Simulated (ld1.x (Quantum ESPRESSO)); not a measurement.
Building the TM potential for Te (LDA (PZ), scalar-relativistic).

Input for ld1.x (Quantum ESPRESSO) 7.5:

```
&input
   title='Te', zed=52., rel=1, dft='PZ', iswitch=3,
   config='[Kr] 4d10 5s2 5p3.75',
   nld=3, rlderiv=1.40, eminld=-14.0, emaxld=5.0, deld=0.04
 /
 &inputp
   pseudotype=2, tm=.true., lloc=-1, rcloc=0.80,
   nlcc=.false.,
   file_pseudopw='Te.UPF', file_wfcaegen='ae.wfc', file_wfcncgen='nc.wfc', file_beta='beta', file_chi='chi'
 /
3
4S  1  0   2.00   0.00  0.85  0.85  0.0
4P  2  1   6.00   0.00  1.30  1.30  0.0
4D  3  2  10.00   0.00  0.85  0.85  0.0
 &test
   configts(1)='4s2 4p6 4d10 5s2 5p3.75'
 /
```

Command:

```bash
ld1.x < Te.in > Te.out
```

Resulting log (shortened: banner, matrices, multipoles, cross overlaps and the repeated all-electron block are left out):

```
[... start of the log left out ...]

      Wfc   4S  rcut= 0.860  Using Troullier-Martins method

      Wfc   4P  rcut= 1.315  Using Troullier-Martins method

      Wfc   4D  rcut= 0.860  Using Troullier-Martins method

       Warning: n=2, l=0 expected 1 nodes, found 2
       Setting wfc to zero for this iteration
       (This warning will only be printed once per wavefunction)

     ------------------- End of pseudopotential generation -------------------

     Computing logarithmic derivative in   1.40850

       Warning: n=1, l=0 expected 0 nodes, found 1
       Setting wfc to zero for this iteration
       (This warning will only be printed once per wavefunction)

       Warning: n=2, l=1 expected 0 nodes, found 1
       Setting wfc to zero for this iteration
       (This warning will only be printed once per wavefunction)

       Warning: n=3, l=2 expected 0 nodes, found 1
       Setting wfc to zero for this iteration
       (This warning will only be printed once per wavefunction)

     [... 2 repeated lines left out ...]
       (This warning will only be printed once per wavefunction)

 %%%%%%%%%%%%%%%%%%%%%%%%%%%%%%%%%%%%%%%%%%%%%%%%%%%%%%%%%%%%%%%%%%%%%%%%%%%%%%
     Error in routine run_pseudo (1):
     Errors in PS-KS equation
 %%%%%%%%%%%%%%%%%%%%%%%%%%%%%%%%%%%%%%%%%%%%%%%%%%%%%%%%%%%%%%%%%%%%%%%%%%%%%%

     stopping ...
```

The run stopped because the pseudo-atom solver did not find the valence states with the expected number of nodes, which is the usual sign of a ghost state.

The run took about 0.87 s on one core of a shared server CPU.
